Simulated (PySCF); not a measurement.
Series: boranes of cluster implantation. Isolated molecules, 0 K electronic values unless said otherwise. Each species was relaxed from one start; no search for lower structures was made at this level.

The HOMO–LUMO gap from two functionals at the same geometries (B3LYP-D3(BJ)/def2-SVP), both in PySCF: PBE-D3(BJ)/def2-SVP and ωB97X-D3(BJ)/def2-SVP. 

```csv
species,PBE-D3(BJ)/def2-SVP (eV),ωB97X-D3(BJ)/def2-SVP (eV)
"diborane(6), B2H6",5.75,13.06
"decaborane(14), B10H14",4.00,9.90
ortho-carborane,6.55,13.03
```

Over these rows, drawn at random from the members with no instability flagged (it was tested for open shells, ions and some series alone), PBE minus ωB97X-D3(BJ): mean -6.56 eV, from -7.31 eV to -5.90 eV.
